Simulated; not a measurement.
The numbers below are computed, except where a source is named.
Species: Og. Configuration: [Rn] 5f14 6d10 7s1.5 7p6 7d0.5 (fractional occupations, a model configuration). Level of theory: scalar-relativistic Kohn-Sham, revPBE, spin-polarised, spherical densities, finite nucleus; open shells are filled with parallel spins first (spin-orbit coupling, left out, can overturn this in heavy ions); Fermi nuclear charge, rms radius 6.14 fm (estimated from 0.836 A^(1/3) + 0.57 fm) (a radial shooting solver on a logarithmic mesh with Libxc functionals).

Local quantities along the radius. ELF = 1/(1 + alpha^2) is the electron localisation function; alpha = (tau - tau_W)/tau_unif compares the Pauli kinetic energy density with that of the uniform gas (summed over spins); r v_xc is r times the local exchange-correlation potential of spin up (hartree bohr); 4 pi r^2 rho is in e/bohr; s = |grad rho|/(2 (3 pi^2)^(1/3) rho^(4/3)) is the reduced gradient. tau is taken from the large components.

r (bohr)     ELF    alpha   r v_xc  4 pi r^2 rho       s
0.0007346  1.000  0.01275  -0.2105         73.22   1.090
0.000883   1.000  0.01518  -0.2263         86.12   1.014
0.001061   1.000  0.01833  -0.2442         100.3  0.9485
0.001266   1.000  0.02232  -0.2636         115.0  0.8966
0.001521   0.999  0.02794  -0.2859         131.1  0.8527
0.001829   0.999  0.03579  -0.3100         147.3  0.8192
0.002198   0.998  0.04705  -0.3357         162.8  0.7959
0.002621   0.996  0.06287  -0.3610         176.1  0.7832
0.00315    0.992  0.08802  -0.3875         187.0  0.7797
0.003787   0.984   0.1280  -0.4129         193.6  0.7856
0.004552   0.964   0.1937  -0.4361         194.9  0.7993
0.005428   0.918   0.2979  -0.4551         190.8  0.8155
0.006524   0.814   0.4782  -0.4706         181.7  0.8256
0.007842   0.634   0.7601  -0.4817         170.1  0.8086
0.009427   0.444    1.120  -0.4902         160.2  0.7365
0.01124    0.343    1.385  -0.5026         157.2  0.6035
0.01351    0.350    1.364  -0.5394         165.2  0.4373
0.01624    0.464    1.076  -0.6124         186.0  0.3203
0.01952    0.624   0.7757  -0.7037         215.1  0.2888
0.02328    0.732   0.6059  -0.7849         240.7  0.3206
0.02798    0.758   0.5650  -0.8477         252.6  0.3879
0.03363    0.684   0.6798  -0.8780         242.2  0.4593
0.04043    0.503   0.9944  -0.8770         217.1  0.4815
0.04821    0.359    1.336  -0.8758         199.5  0.3905
0.05795    0.393    1.244  -0.9511         206.7  0.2355
0.06965    0.574   0.8620   -1.103         235.4  0.1940
0.08372    0.689   0.6714   -1.221         253.2  0.2706
0.09984    0.637   0.7542   -1.248         234.5  0.3743
0.12       0.429    1.153   -1.200         193.3  0.3992
0.1442     0.355    1.347   -1.212         175.5  0.2424
0.1734     0.547   0.9098   -1.400         192.3  0.1641
0.2068     0.691   0.6680   -1.532         198.2  0.2637
0.2485     0.629   0.7672   -1.498         159.4  0.4307
0.2987     0.368    1.311   -1.324         106.0  0.4902
0.3591     0.335    1.407   -1.301         84.97  0.2603
0.4282     0.577   0.8559   -1.489         88.50  0.2007
0.5147     0.642   0.7466   -1.566         82.75  0.3248
0.6186     0.527   0.9480   -1.489         62.09  0.4399
0.7436     0.434    1.143   -1.388         43.28  0.4507
0.8867     0.490    1.020   -1.364         32.64  0.4242
1.066      0.564   0.8793   -1.346         24.47  0.4775
1.281      0.519   0.9634   -1.272         16.80  0.5787
1.54       0.429    1.153   -1.176         10.85  0.6422
1.836      0.428    1.156   -1.114         7.322  0.6464
2.207      0.535   0.9315   -1.076         5.037  0.6849
2.653      0.637   0.7542   -1.017         3.291  0.8499
3.189      0.628   0.7697  -0.8912         1.840   1.193
3.803      0.464    1.075  -0.7000        0.8582   1.759
4.571      0.152    2.359  -0.5480        0.3104   2.687
5.495      0.015    8.076  -0.5030       0.09896   3.717
6.605      0.004    15.87  -0.4305       0.03968   3.162
7.876      0.008    11.27  -0.3156       0.03080  0.7139
9.467      0.019    7.212  -0.4765       0.03771  0.4851
11.38      0.030    5.718  -0.6259       0.04320  0.8640
13.68      0.029    5.822  -0.4965       0.03493   2.045
16.31      0.018    7.297  -0.4020       0.02087   2.977
19.61      0.009    10.70  -0.3753      0.009779   4.383
23.57      0.003    18.50  -0.3725      0.003578   7.132
28.33      0.001    41.08  -0.3161     0.0008998   13.84
33.78      0.000    122.6  -0.1994     0.0001464   30.51

On this mesh the ELF has minima near r = 0.011, 0.048, 0.14, 0.36, 0.74, 1.8 bohr, which separate the shells, and maxima near 0.028 (0.76), 0.084 (0.69), 0.21 (0.69), 0.51 (0.64), 1.1 (0.56), 2.7 (0.64).

Run time: the calculation behind this took 0.87 s of wall time on one thread (processor not recorded).
